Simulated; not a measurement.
Ag(CO)(SeMe) (C₂H₃AgOSe). The state is a singlet with charge 0. Geometry PBE-D4/def2-SVP.

```csv
atom,x (Å),y (Å),z (Å)
Ag1,0.5069,-0.9491,-1.1139
C2,-0.2364,-2.5076,-2.1308
O3,-0.6909,-3.3964,-2.6967
Se4,1.4461,0.9270,0.0824
C5,-0.0568,1.4013,1.2892
H6,-0.9570,1.6811,0.7126
H7,0.2793,2.2745,1.8796
H8,-0.2912,0.5692,1.9776
```

In the def2 sets Ag takes a core potential; there is no spin–orbit coupling.

(1) Estimate the orbital energies around the gap (eV) with HF/def2-TZVP, PBE-D4/def2-SVP, r2SCAN-D4/def2-TZVP, PBE0-D4/def2-SVP, PBE0-D4/def2-TZVP.

Results:

(1) 
```json
{"orbital": "HOMO−13", "HF/def2-TZVP": "-21.23", "PBE-D4/def2-SVP": "-14.60", "r2SCAN-D4/def2-TZVP": "-15.37", "PBE0-D4/def2-SVP": "-16.49", "PBE0-D4/def2-TZVP": "-16.60"}
{"orbital": "HOMO−12", "HF/def2-TZVP": "-19.63", "PBE-D4/def2-SVP": "-12.53", "r2SCAN-D4/def2-TZVP": "-13.10", "PBE0-D4/def2-SVP": "-14.68", "PBE0-D4/def2-TZVP": "-14.65"}
{"orbital": "HOMO−11", "HF/def2-TZVP": "-18.96", "PBE-D4/def2-SVP": "-12.49", "r2SCAN-D4/def2-TZVP": "-12.99", "PBE0-D4/def2-SVP": "-14.59", "PBE0-D4/def2-TZVP": "-14.53"}
{"orbital": "HOMO−10", "HF/def2-TZVP": "-18.94", "PBE-D4/def2-SVP": "-12.47", "r2SCAN-D4/def2-TZVP": "-12.98", "PBE0-D4/def2-SVP": "-14.59", "PBE0-D4/def2-TZVP": "-14.53"}
{"orbital": "HOMO−9", "HF/def2-TZVP": "-15.36", "PBE-D4/def2-SVP": "-9.88", "r2SCAN-D4/def2-TZVP": "-10.31", "PBE0-D4/def2-SVP": "-11.33", "PBE0-D4/def2-TZVP": "-11.37"}
{"orbital": "HOMO−8", "HF/def2-TZVP": "-15.33", "PBE-D4/def2-SVP": "-9.82", "r2SCAN-D4/def2-TZVP": "-10.26", "PBE0-D4/def2-SVP": "-11.29", "PBE0-D4/def2-TZVP": "-11.33"}
{"orbital": "HOMO−7", "HF/def2-TZVP": "-15.19", "PBE-D4/def2-SVP": "-9.22", "r2SCAN-D4/def2-TZVP": "-9.55", "PBE0-D4/def2-SVP": "-10.91", "PBE0-D4/def2-TZVP": "-10.91"}
{"orbital": "HOMO−6", "HF/def2-TZVP": "-15.19", "PBE-D4/def2-SVP": "-9.05", "r2SCAN-D4/def2-TZVP": "-9.38", "PBE0-D4/def2-SVP": "-10.79", "PBE0-D4/def2-TZVP": "-10.79"}
{"orbital": "HOMO−5", "HF/def2-TZVP": "-14.90", "PBE-D4/def2-SVP": "-8.53", "r2SCAN-D4/def2-TZVP": "-8.91", "PBE0-D4/def2-SVP": "-10.43", "PBE0-D4/def2-TZVP": "-10.44"}
{"orbital": "HOMO−4", "HF/def2-TZVP": "-14.86", "PBE-D4/def2-SVP": "-8.52", "r2SCAN-D4/def2-TZVP": "-8.91", "PBE0-D4/def2-SVP": "-10.42", "PBE0-D4/def2-TZVP": "-10.44"}
{"orbital": "HOMO−3", "HF/def2-TZVP": "-13.68", "PBE-D4/def2-SVP": "-8.24", "r2SCAN-D4/def2-TZVP": "-8.58", "PBE0-D4/def2-SVP": "-9.78", "PBE0-D4/def2-TZVP": "-9.78"}
{"orbital": "HOMO−2", "HF/def2-TZVP": "-11.09", "PBE-D4/def2-SVP": "-7.62", "r2SCAN-D4/def2-TZVP": "-7.89", "PBE0-D4/def2-SVP": "-8.73", "PBE0-D4/def2-TZVP": "-8.74"}
{"orbital": "HOMO−1", "HF/def2-TZVP": "-8.55", "PBE-D4/def2-SVP": "-5.79", "r2SCAN-D4/def2-TZVP": "-6.03", "PBE0-D4/def2-SVP": "-6.63", "PBE0-D4/def2-TZVP": "-6.71"}
{"orbital": "HOMO", "HF/def2-TZVP": "-7.66", "PBE-D4/def2-SVP": "-4.74", "r2SCAN-D4/def2-TZVP": "-5.01", "PBE0-D4/def2-SVP": "-5.55", "PBE0-D4/def2-TZVP": "-5.67"}
{"orbital": "LUMO", "HF/def2-TZVP": "0.72", "PBE-D4/def2-SVP": "-3.30", "r2SCAN-D4/def2-TZVP": "-3.25", "PBE0-D4/def2-SVP": "-2.53", "PBE0-D4/def2-TZVP": "-2.55"}
{"orbital": "LUMO+1", "HF/def2-TZVP": "0.91", "PBE-D4/def2-SVP": "-3.12", "r2SCAN-D4/def2-TZVP": "-3.11", "PBE0-D4/def2-SVP": "-2.41", "PBE0-D4/def2-TZVP": "-2.43"}
{"orbital": "LUMO+2", "HF/def2-TZVP": "1.92", "PBE-D4/def2-SVP": "-0.60", "r2SCAN-D4/def2-TZVP": "-0.47", "PBE0-D4/def2-SVP": "0.16", "PBE0-D4/def2-TZVP": "0.01"}
{"orbital": "LUMO+3", "HF/def2-TZVP": "3.09", "PBE-D4/def2-SVP": "-0.49", "r2SCAN-D4/def2-TZVP": "-0.25", "PBE0-D4/def2-SVP": "0.34", "PBE0-D4/def2-TZVP": "0.26"}
{"orbital": "LUMO+4", "HF/def2-TZVP": "3.25", "PBE-D4/def2-SVP": "0.16", "r2SCAN-D4/def2-TZVP": "0.49", "PBE0-D4/def2-SVP": "0.82", "PBE0-D4/def2-TZVP": "0.77"}
{"orbital": "LUMO+5", "HF/def2-TZVP": "3.28", "PBE-D4/def2-SVP": "0.88", "r2SCAN-D4/def2-TZVP": "1.19", "PBE0-D4/def2-SVP": "1.43", "PBE0-D4/def2-TZVP": "1.12"}
```

Cost: 5 timed runs behind this (inputs of 8 atoms) needed 1.1 to 4.9 s of wall time each (median 2.7 s), on 4 threads of Arm Neoverse V1. Among them: PBE-D4/def2-SVP single point, 1.1 s; PBE0-D4/def2-SVP single point, 1.9 s; PBE0-D4/def2-TZVP single point, 4.4 s; r2SCAN-D4/def2-TZVP single point, 4.9 s. Launch command: `dft run in.yaml --threads 4 --pin off --events-out ev --progress --plain --max-ram 3916MiB`. Each time covers all that its run computed. The hosts were shared with other jobs. The program was a development build.
